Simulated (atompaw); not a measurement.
Logarithmic derivatives: Pt, PAW (atompaw)

| Quantity | Value |
| --- | --- |
| Element | Pt (Z = 78) |
| Generator | atompaw 4.2.0.5 |
| Type | PAW |
| Functional | PBEsol |
| Relativity | scalar-relativistic |
| Frozen core | [Xe] 4f14 |
| Valence charge | 10 |
| Reference configuration | 5d8.5 6s0 6p0 (charge +1.5) |
| Partial waves | 6s (bound, empty): rc 2.85 bohr; 6s channel at -0.95 Ry: rc 2.85 bohr; 6p (bound, empty): rc 2.85 bohr; 6p channel at 1.65 Ry: rc 2.85 bohr; 5d (bound): rc 2.85 bohr; 5d channel at 3.3 Ry: rc 2.85 bohr |
| Local potential | bessel scheme, radius 2.50 bohr |
| Core correction | smooth core density matched at 2.10 bohr |
| Augmentation charge | sinc compensation charge, radius 2.70 bohr; PAW radius 2.85 bohr; waves and projectors: custom rrkj gramschmidtortho |

The phase is arctan(r·u′/u) with u = r·R(r), unwrapped; energies in Ry, scanned from -3 to 5 Ry. A pole is an energy at which the radial function vanishes at the test radius. The pseudo phase is shifted by a multiple of π to meet the all-electron one at the reference energy, and phase errors are pseudo minus all-electron; the curves can meet again beyond the range given. Levels narrower than the energy grid can be missing from the lists of poles.

```tsv
channel	radius (bohr)	reference energy (Ry)	poles, all-electron	poles, pseudo	unbroken range about the reference energy with phases within 0.05 rad	phase error 1 Ry above the reference energy (rad)
s	2.85	-1.28	-0.05	-0.05, 3.17	below 1.7	-0.000
p	2.85	-0.75	1.39	1.39	below 3.8	-0.001
d	2.85	-1.47	-1.26, 3.87	-1.18, 3.97	-1.5 to -1.2	+0.136
```

Phases in the p channel:

```
E (Ry)  all-electron  pseudo
 -3.00         1.308   1.305
 -2.76         1.288   1.286
 -2.52         1.264   1.262
 -2.28         1.233   1.231
 -2.04         1.192   1.191
 -1.80         1.137   1.135
 -1.56         1.055   1.054
 -1.32         0.926   0.925
 -1.08         0.698   0.698
 -0.84         0.270   0.270
 -0.60        -0.366  -0.366
 -0.36        -0.867  -0.868
 -0.12        -1.140  -1.140
  0.12        -1.291  -1.291
  0.36        -1.385  -1.385
  0.60        -1.448  -1.449
  0.84        -1.496  -1.496
  1.08        -1.532  -1.533
  1.32        -1.563  -1.563
  1.56        -1.590  -1.590
  1.80        -1.614  -1.614
  2.04        -1.637  -1.637
  2.28        -1.659  -1.660
  2.52        -1.682  -1.683
  2.76        -1.707  -1.710
  3.00        -1.735  -1.740
  3.24        -1.768  -1.777
  3.48        -1.809  -1.827
  3.72        -1.862  -1.899
  3.96        -1.937  -2.021
  4.20        -2.050  -2.267
  4.44        -2.245  -2.881
  4.68        -2.612  -3.802
  4.92        -3.231  -4.253
```

Time and hardware: the atompaw run behind this took 12 s of wall time on one thread (processor not recorded).
